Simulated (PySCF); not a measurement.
Isomers of C7H12O2S, mass 160.056 u with the commonest isotopes. Method used: PBE0/pcSseg-1 in PySCF (dipole) on a GFN2-xTB geometry, gas phase. One conformer each, none proved a minimum here; rigid rotors.

Question: Order these by out-of-plane moment Σ m c² = (Ia + Ib − Ic)/2, largest first.
A. `[CH3:1][C@@H:2]1[CH2:3][S:4][C@@:5]([CH3:6])([C:7](=[O:8])[OH:9])[CH2:10]1` with S4–C5–C7–O8 97°, C5–C7–O9–H 175°, C1–C2–C3–S4 -165°, C2–C3–S4–C5 21°, C3–S4–C5–C6 128°, S4–C5–C10–C2 -31°
B. `[CH3:1][CH2:2][C@@H:3]1[CH2:4][C@H:5]2[O:6][CH2:7][S:8][C@@H:9]1[O:10]2` with C1–C2–C3–C4 -69°
C. `[CH3:1][CH2:2][C@@H:3]1[CH2:4][C@@H:5]2[O:6][C@H:7]1[O:8][CH2:9][S:10]2` with C1–C2–C3–C4 -70°
D. `[CH3:1][S:2](=[O:3])(=[O:4])/[CH:5]=[CH:6]\[CH:7]1[CH2:8][CH2:9][CH2:10]1` with C1–S2–C5–C6 -177°, C5–C6–C7–C8 -161°, C6–C7–C8–C9 -130°, C7–C8–C9–C10 12°, C8–C9–C10–C7 -12°, C6–C7–C10–C9 133°
E. `[CH2:1]=[CH:2][C@H:3]1[CH2:4][CH2:5][CH2:6][CH2:7][S:8]1(=[O:9])=[O:10]` with C1–C2–C3–C4 138°, C2–C3–C4–C5 -179°, C3–C4–C5–C6 -66°, C4–C5–C6–C7 65°, C5–C6–C7–S8 -62°
F. `[CH2:1]=[CH:2]/[C:3](=[CH:4]\[CH3:5])[S:6](=[O:7])(=[O:8])[CH2:9][CH3:10]` with C1–C2–C3–C4 -159°, C2–C3–S6–O7 174°, C3–S6–C9–C10 63°

Answer: F (145.42 u·Å²), A (110.32 u·Å²), B (84.60 u·Å²), C (83.76 u·Å²), D (77.41 u·Å²), E (68.87 u·Å²).

Question: Order these by radius of gyration √(Σ m r²/M), largest first.
A. `[CH2:1]=[CH:2][C@H:3]1[CH2:4][CH2:5][CH2:6][CH2:7][S:8]1(=[O:9])=[O:10]` with C1–C2–C3–C4 138°, C2–C3–C4–C5 -179°, C3–C4–C5–C6 -66°, C4–C5–C6–C7 65°, C5–C6–C7–S8 -62°
B. `[CH2:1]=[CH:2]/[C:3](=[CH:4]\[CH3:5])[S:6](=[O:7])(=[O:8])[CH2:9][CH3:10]` with C1–C2–C3–C4 -159°, C2–C3–S6–O7 174°, C3–S6–C9–C10 63°
C. `[CH3:1][S:2](=[O:3])(=[O:4])/[CH:5]=[CH:6]\[CH:7]1[CH2:8][CH2:9][CH2:10]1` with C1–S2–C5–C6 -177°, C5–C6–C7–C8 -161°, C6–C7–C8–C9 -130°, C7–C8–C9–C10 12°, C8–C9–C10–C7 -12°, C6–C7–C10–C9 133°

Answer: C (2.347 Å), B (2.144 Å), A (2.066 Å).

Question: Order these by rotational constant A, smallest first.
A. `[CH3:1][C@@H:2]1[CH2:3][S:4][C@@:5]([CH3:6])([C:7](=[O:8])[OH:9])[CH2:10]1` with S4–C5–C7–O8 97°, C5–C7–O9–H 175°, C1–C2–C3–S4 -165°, C2–C3–S4–C5 21°, C3–S4–C5–C6 128°, S4–C5–C10–C2 -31°
B. `[CH3:1][CH2:2][C@@H:3]1[CH2:4][C@H:5]2[O:6][CH2:7][S:8][C@@H:9]1[O:10]2` with C1–C2–C3–C4 -69°
C. `[CH3:1][S:2](=[O:3])(=[O:4])/[CH:5]=[CH:6]\[CH:7]1[CH2:8][CH2:9][CH2:10]1` with C1–S2–C5–C6 -177°, C5–C6–C7–C8 -161°, C6–C7–C8–C9 -130°, C7–C8–C9–C10 12°, C8–C9–C10–C7 -12°, C6–C7–C10–C9 133°
D. `[CH2:1]=[CH:2]/[C:3](=[CH:4]\[CH3:5])[S:6](=[O:7])(=[O:8])[CH2:9][CH3:10]` with C1–C2–C3–C4 -159°, C2–C3–S6–O7 174°, C3–S6–C9–C10 63°
E. `[CH2:1]=[CH:2][C@H:3]1[CH2:4][CH2:5][CH2:6][CH2:7][S:8]1(=[O:9])=[O:10]` with C1–C2–C3–C4 138°, C2–C3–C4–C5 -179°, C3–C4–C5–C6 -66°, C4–C5–C6–C7 65°, C5–C6–C7–S8 -62°
F. `[CH3:1][CH2:2][C@@H:3]1[CH2:4][C@@H:5]2[O:6][C@H:7]1[O:8][CH2:9][S:10]2` with C1–C2–C3–C4 -70°

Answer: D (1385 MHz), E (1695 MHz), A (1748 MHz), B (2026 MHz), F (2322 MHz), C (2754 MHz).

```csv
SMILES,point group,Ia (u·Å²),Ib (u·Å²),Ic (u·Å²),κ,μa (D),μb (D),μc (D)
C=C/C(=C\C)S(=O)(=O)CC,C1,365.00,516.22,590.37,-0.53,2.54,0.44,4.18
C[C@@H]1CS[C@@](C)(C(=O)O)C1,C1,289.08,550.40,618.83,-0.78,0.51,0.00,1.20
CS(=O)(=O)/C=C\C1CCC1,C1,183.50,775.80,804.48,-0.98,0.52,2.66,2.60
CC[C@@H]1C[C@@H]2O[C@H]1OCS2,C1,217.68,612.05,662.22,-0.92,2.65,0.59,1.46
C=C[C@H]1CCCCS1(=O)=O,C1,298.11,454.22,614.58,-0.33,1.99,3.91,1.87
CC[C@@H]1C[C@H]2OCS[C@@H]1O2,C1,249.49,565.68,645.96,-0.82,2.63,0.62,1.48
```

Time and hardware: 6 timed runs behind this (PBE0/pcSseg-1 NMR shielding; inputs of 22 atoms) took 52 to 99 s of wall time each (median 55 s), on one thread of Arm Neoverse V1 (where recorded). Some hosts were shared, so the times are rough.
